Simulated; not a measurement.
Coherent X-ray form factor from a spherical all-electron density. All-electron calculation, Dirac Kohn-Sham, PBEsol, spin-unpolarised, spherical densities, point nucleus. Program: a radial shooting solver on a logarithmic mesh with Libxc functionals.

| sin(theta)/lambda (1/angstrom) | f0 (electrons) |
|---|---|
| 0.05 | 89.151 |
| 0.1 | 86.756 |
| 0.15 | 83.206 |
| 0.2 | 79.001 |
| 0.25 | 74.599 |
| 0.3 | 70.328 |
| 0.4 | 62.770 |
| 0.5 | 56.572 |
| 0.6 | 51.368 |
| 0.8 | 42.927 |
| 1 | 36.446 |
| 1.25 | 30.210 |
| 1.5 | 25.261 |
| 2 | 18.348 |

The species is in the configuration that NIST lists as its ground one. Which atom or ion scatters so?

Answer. The plutonium ion Pu4+, [Rn] 5f4. Extrapolating in s^2 from the first two rows gives f0(0) = 89.9, near the electron count 90; among species with that count, the fall with angle is slower the higher Z, and the table is that of Z = 94; from so few rows the species is fixed only to a neighbour or two.

Time and hardware: the calculation behind this needed 0.31 s (wall time) on one thread (processor not recorded).
